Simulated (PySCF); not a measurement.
## How the electrostatic solvation energy scales with the dielectric constant

System: C$_{3}$H$_{4}$BF (SMILES C#CB(C)F), singlet, at a GFN2-xTB geometry. Level: PySCF with B3LYP/6-31G*. Sums are taken with unrounded values, so a last digit can differ.

IEF-PCM at a fixed geometry gives E(solvent) - E(gas) = -2.78 kcal/mol in dimethylsulfoxide (ε = 46.826). Other solvents: acetonitrile (ε = 35.688), n-hexane (ε = 1.8819).

Problem. Estimate the other solvents by scaling with f(ε) = (ε - 1)/(2ε + 1) (Onsager, for a dipole).

Solution. f = 0.4842 for dimethylsulfoxide; each estimate is -2.78 × f(ε)/0.4842.
| solvent | f(ε) | estimate (kcal/mol) | IEF-PCM run (kcal/mol) |
|---|---|---|---|
| acetonitrile | 0.4793 | -2.75 | -2.75 |
| n-hexane | 0.1851 | -1.06 | -1.00 |
The scaling leaves out higher multipoles, the cavity's shape and the solute's polarisation. Cavity and dispersion terms are in neither column.
